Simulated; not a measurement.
Program: an electronic-structure code. Geometries: PBE0-D4/def2-TZVP. ΔE: electronic, gas phase. CCSD(T)/CBS adds triple-zeta CCSD(T) − MP2 to the extrapolated MP2 energy (def2 sets, frozen cores). Functionals use def2-TZVPP. B3LYP here is the variant with VWN-RPA as its local correlation; programs differ in this. Each species was taken in one conformer, which may not be the lowest.

Reaction (ligand exchange at the Si–C bond): `O=C([SiH3])O[SiH2]F` + `OC(O)(O)O` → `OC(O)(O)O[SiH3]` + `O=CO[SiH2]F`

| level | ΔE (eV) |
| --- | --- |
| PBE-D4 | -0.81 |
| B3LYP-D4 | -0.98 |
| B2PLYP | -0.99 |
| HF/def2-TZVPP | -1.16 |
| MP2/def2-QZVPP | -1.02 |
| HF/CBS(def2) | -1.18 |
| MP2/CBS(def2) | -1.01 |
| CCSD/CBS(def2) | -1.00 |

Problem. What does CCSD(T)/CBS give? (An estimate is asked.)

Solution. The program gave: -0.97 eV. The listed levels differ from it by 0.16, -0.01, -0.02, -0.19, -0.05, -0.21, -0.04, -0.03 eV.

Largest T1 diagnostic among the species: 0.015.

From PBE to PBE0 (25 % exact exchange), in def2-TZVPP and without D4, ΔE moves by −0.07 eV. In def2-TZVPP, CCSD(T) changes the Hartree–Fock value by +0.19 eV (the triples alone add +0.03 eV) and MP2 changes it by +0.14 eV.

CCSD(T)/CBS has its own doubt, a few kJ/mol and more with outer-core shells, so smaller differences from it don't rank the levels.

Wall times of runs on species here (8 to 12 atoms): PBE-D4/def2-TZVPP single point (4 runs), 2.4 to 3 s each; CCSD(T)/def2-TZVPP single point (4 runs), 96 s to 5.5 min each. They ran on 2 to 4 threads of various AMD EPYC and Arm Neoverse processors. The hosts were shared, so the times are rough. The program was a development build.
